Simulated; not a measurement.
Values are calculated unless marked as measured or tabulated.
The lawrencium ion Lr44+, configuration [Kr] 4d10 4f13. Code: a radial shooting solver on a logarithmic mesh with Libxc functionals. Model: scalar-relativistic Kohn-Sham, BLYP, spin-polarised, spherical densities, point nucleus; open shells are filled with parallel spins first (spin-orbit coupling, left out, can overturn this in heavy ions).

Normalised radial functions P(r) = r R(r), r in bohr:

r          4s down    4p up  4f down
0.0005514   0.3144   0.0072   0.0000
0.0007009   0.3605   0.0105   0.0000
0.000891    0.4110   0.0152   0.0000
0.001133    0.4648   0.0221   0.0000
0.00144     0.5205   0.0320   0.0000
0.001831    0.5750   0.0462   0.0000
0.002327    0.6239   0.0666   0.0000
0.002958    0.6606   0.0956   0.0000
0.003761    0.6759   0.1363   0.0000
0.004781    0.6580   0.1926   0.0001
0.006078    0.5923   0.2688   0.0001
0.007726    0.4640   0.3687   0.0003
0.009822    0.2615   0.4936   0.0008
0.01249    -0.0166   0.6394   0.0018
0.01587    -0.3506   0.7909   0.0041
0.02018    -0.6880   0.9159   0.0094
0.02565    -0.9354   0.9602   0.0209
0.03261    -0.9678   0.8521   0.0451
0.04146    -0.6714   0.5242   0.0939
0.0527     -0.0283  -0.0362   0.1864
0.067       0.7846  -0.7190   0.3496
0.08517     1.3659  -1.2511   0.6111
0.1083      1.2486  -1.2666   0.9810
0.1376      0.2593  -0.5432   1.4220
0.175      -1.1750   0.7135   1.8256
0.2224     -2.1984   1.8487   2.0310
0.2828     -2.2239   2.2065   1.9071
0.3595     -1.4688   1.7097   1.4630
0.457      -0.6365   0.8874   0.8749
0.5809     -0.1708   0.2948   0.3808
0.7385     -0.0257   0.0575   0.1103
0.9388     -0.0019   0.0059   0.0192

4s down: eigenvalue -3714.0 eV, 3 radial nodes at r = 0.0123, 0.0532, 0.144 bohr, <r> = 0.261 bohr, 90 % of the charge inside 0.373 bohr. 4p up: eigenvalue -3142.9 eV, 2 radial nodes at r = 0.0520, 0.154 bohr, <r> = 0.285 bohr, 90 % of the charge inside 0.409 bohr. 4f down: eigenvalue -2218.8 eV, 0 radial nodes, <r> = 0.274 bohr, 90 % of the charge inside 0.414 bohr.

Time and hardware: the calculation behind this took 0.24 s of wall time on one thread (processor not recorded).
